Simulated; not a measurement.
Reactions of `[SiH3][SiH2][GaH2]`.

Isolated molecules relaxed with PBE0-D4/def2-TZVP; ΔE leaves out vibrations. CCSD(T)/CBS is the MP2 limit (def2-TZVPP, def2-QZVPP) plus CCSD(T) − MP2 in def2-TZVPP, frozen cores. This one scheme is used for every species. Double bonds are as drawn, so ΔE can hold a change between cis and trans. DFT in def2-TZVPP. Elements past krypton have def2 core potentials. For Ga, Ge, Te outer-core shells are correlated without core-valence functions, which leaves a few kJ/mol of doubt a bond. Scalar relativity is left out up to krypton. Each species was taken in one conformer, which may not be the lowest.

```json
{"reaction": "`[SiH3][SiH2][GaH2]` + `B/C=C/O[SiH3]` → `B/C=C\\O[SiH2][GaH2]` + disilane", "PBE0-D4 (kcal/mol)": "7.0", "ωB97M-V (kcal/mol)": "6.9", "CCSD(T)/CBS(def2) (kcal/mol)": "7.3"}
{"reaction": "`[SiH3][SiH2][GaH2]` + `CO[SiH](O)F` → `CO[SiH](F)O[SiH3]` + `[SiH3][GaH2]`", "PBE0-D4 (kcal/mol)": "-17.6", "ωB97M-V (kcal/mol)": "-22.7", "CCSD(T)/CBS(def2) (kcal/mol)": "-22.0"}
{"reaction": "`[SiH3][SiH2][GaH2]` + `FC1[SiH2][Te]1` → `[SiH3]C1[SiH2][Te]1` + `F[SiH2][GaH2]`", "PBE0-D4 (kcal/mol)": "-50.0", "ωB97M-V (kcal/mol)": "-55.7", "CCSD(T)/CBS(def2) (kcal/mol)": "-57.2"}
{"reaction": "`[SiH3][SiH2][GaH2]` + `[F][GeH2][O][SiH3]` → `[SiH3]O[SiH2][SiH3]` + `[F][GeH2][GaH2]`", "PBE0-D4 (kcal/mol)": "-10.2", "ωB97M-V (kcal/mol)": "-11.7", "CCSD(T)/CBS(def2) (kcal/mol)": "-10.7"}
{"reaction": "`[SiH3][SiH2][GaH2]` + `CO[SiH2]S` → `CO[SiH2]S[SiH3]` + `[SiH3][GaH2]`", "PBE0-D4 (kcal/mol)": "-12.0", "ωB97M-V (kcal/mol)": "-14.6", "CCSD(T)/CBS(def2) (kcal/mol)": "-13.7"}
{"reaction": "`[SiH3][SiH2][GaH2]` + `CCN` → `CC[NH][GaH2]` + disilane", "PBE0-D4 (kcal/mol)": "-5.2", "ωB97M-V (kcal/mol)": "-7.9", "CCSD(T)/CBS(def2) (kcal/mol)": "-8.9"}
{"reaction": "`[SiH3][SiH2][GaH2]` + `O[Si](F)(Cl)O[SiH3]` → `F[Si](Cl)(O[SiH3])O[SiH3]` + `[SiH3][GaH2]`", "PBE0-D4 (kcal/mol)": "-18.4", "ωB97M-V (kcal/mol)": "-23.3", "CCSD(T)/CBS(def2) (kcal/mol)": "-22.7"}
{"reaction": "`[SiH3][SiH2][GaH2]` + `C[O][AlH][SiH2]S` → `C[O][AlH][SiH2][SiH3]` + `S[SiH2][GaH2]`", "PBE0-D4 (kcal/mol)": "0.2", "ωB97M-V (kcal/mol)": "0.3", "CCSD(T)/CBS(def2) (kcal/mol)": "0.3"}
{"reaction": "`[SiH3][SiH2][GaH2]` + `CBO` → `CBO[SiH2][SiH3]` + `[GaH3]`", "PBE0-D4 (kcal/mol)": "-6.8", "ωB97M-V (kcal/mol)": "-11.1", "CCSD(T)/CBS(def2) (kcal/mol)": "-9.9"}
{"reaction": "`[SiH3][SiH2][GaH2]` + CH₃OH → `CO[SiH2][SiH3]` + `[GaH3]`", "PBE0-D4 (kcal/mol)": "-9.2", "ωB97M-V (kcal/mol)": "-13.9", "CCSD(T)/CBS(def2) (kcal/mol)": "-12.2"}
```

Largest T1 diagnostic: 0.014, for `C[O][AlH][SiH2][SiH3]`.

Wall-clock times of runs on species here (4 to 14 atoms): PBE0-D4/def2-TZVPP single point (27 runs), 0.75 to 11 s each on 2 to 4 threads, plus one NVIDIA H100 GPU for 4 of the runs; wB97M-V/def2-TZVPP single point (27 runs), 2.6 to 21 s each on 2 to 4 threads, plus one NVIDIA H100 GPU for 4 of the runs; CCSD(T)/def2-TZVPP single point (27 runs), 2 s to 18 min each on 2 to 4 threads, plus one NVIDIA H100 GPU for 6 of the runs; PBE0-D4/def2-TZVP vibrational analysis (21 runs), 14 s to 5.7 min each on 2 to 4 threads, plus one NVIDIA H100 GPU for 2 of the runs. They ran on various AMD EPYC, Arm Neoverse and Intel Xeon processors (where recorded). Some hosts and some GPUs were shared, and the program was a development build.
